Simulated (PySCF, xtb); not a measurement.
Pb(OH)(OMe) (CH4O2Pb), SMILES C[O][Pb][OH] (connectivity only; charge and spin as stated), neutral, multiplicity 1.

GFN2-xTB (xtb 6.7.1) at its own geometry gives an orbital gap of 3.38 eV and a dipole moment of 2.28 D.

Geometry: r2SCAN-D4/def2-SVP. The def2 effective core potentials stand for the cores of Pb; spin–orbit coupling is left out. The values are those of a single conformer.

Q: What does B3LYP/def2-TZVP (PySCF) give? (Estimate from the structure and the level; the computed values follow.)

A: gap 4.65 eV (levels -7.08 and -2.43 eV), dipole 1.64 D.
